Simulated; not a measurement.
Start from `C[SiH](N)[AlH2]` and change one element to get `C[SiH](N)[GaH2]`.

PBE0-D4/def2-TZVP geometries, multiplicity 1. Each molecule was computed in one conformer, which needn't be the lowest.

Scalar relativity is left out up to krypton.

```tsv
property	`C[SiH](N)[AlH2]`
HOMO–LUMO gap (PBE/def2-TZVPP) / eV	3.05
HOMO–LUMO gap (ωB97M-V/def2-TZVPP) / eV	8.69
HOMO energy (PBE/def2-TZVPP) / eV	-5.64
LUMO energy (ωB97M-V/def2-TZVPP) / eV	-0.22
LUMO energy (PBE/def2-TZVPP) / eV	-2.59
size of the dipole moment (ωB97M-V/def2-TZVPP) / D	1.60
```

(1) What does the change do to each property? (An estimate is asked.)

Answers

(1) Computed: 
| property | `C[SiH](N)[GaH2]` | shift |
| --- | --- | --- |
| HOMO–LUMO gap (PBE/def2-TZVPP) / eV | 3.05 | 0.00 |
| HOMO–LUMO gap (ωB97M-V/def2-TZVPP) / eV | 8.84 | 0.15 |
| HOMO energy (PBE/def2-TZVPP) / eV | -5.71 | -0.07 |
| LUMO energy (ωB97M-V/def2-TZVPP) / eV | -0.17 | 0.05 |
| LUMO energy (PBE/def2-TZVPP) / eV | -2.66 | -0.07 |
| size of the dipole moment (ωB97M-V/def2-TZVPP) / D | 1.39 | -0.21 |

Dipoles are sizes alone; their direction can turn.

Wall-clock times of runs on species here (12 atoms): PBE0-D4/def2-TZVPP single point (2 runs), 3 to 4.2 s each; B97M-V/def2-TZVPP single point, 11 s; PBE0-D4/def2-TZVP relaxation (2 runs), 64 to 94 s each; PBE0-D4/def2-TZVP vibrational analysis, 2.8 min. They ran on 4 threads of Arm Neoverse V1. The hosts were shared, and the program was a development build.
